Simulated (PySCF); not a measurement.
Compound: C4H6BBrO.
Atom-mapped SMILES: `[Br:1][B:2]1[CH:3]=[CH:4][CH2:5][CH2:6][O:7]1` (hydrogens: H8 on C3; H9 on C4; H10, H11 on C5; H12, H13 on C6)

The closed-shell ground state was solved at several levels (PySCF, density fitting, gas phase). Isolated species at its GFN2-xTB geometry (one conformer only). The calculation is non-relativistic and has no spin–orbit coupling, an omission that weighs most on bromine.

```
                       level  basis functions  HOMO (eV)  LUMO (eV)  gap (eV)  dipole (D)
              PBE0/def2-SVPD              212      -7.85      -1.33      6.52        3.71
B3LYP/pcJ-1 (pcSseg-1 on Br)              263      -7.55      -1.41      6.14        3.62
```

**Question.** Estimate the row for PBE0/pcSseg-1, a basis of 173 functions; the other rows only guide the guess.

**Answer.** HOMO -7.83 eV, LUMO -1.27 eV, gap 6.56 eV, dipole 3.71 D.

**Question.** Over all these levels, which gives the widest orbital gap and which the narrowest?

**Answer.** PBE0/pcSseg-1 (global hybrid, 25 % exact exchange) has the widest, 6.56 eV, and B3LYP/pcJ-1 (pcSseg-1 on Br) (global hybrid, 20 % exact exchange) the narrowest, 6.14 eV. Functional and basis both differ between the two, so the spread mixes both effects.

**Question.** How far do the dipole and the HOMO energy spread over the levels?

**Answer.** The dipole runs from 3.62 to 3.71 D (mean 3.68 D) and the HOMO from -7.85 to -7.55 eV.

Timing: 3 timed runs behind this (inputs of 13 atoms) took 56 s to 2 min of wall time each, on one thread of Arm Neoverse N1. Among them: PBE0/pcSseg-1 NMR shielding, 56 s; TDDFT PBE0/def2-SVPD, 71 s. The times give a sense of scale, and aren't a controlled comparison. The hosts were shared, so the times are rough.
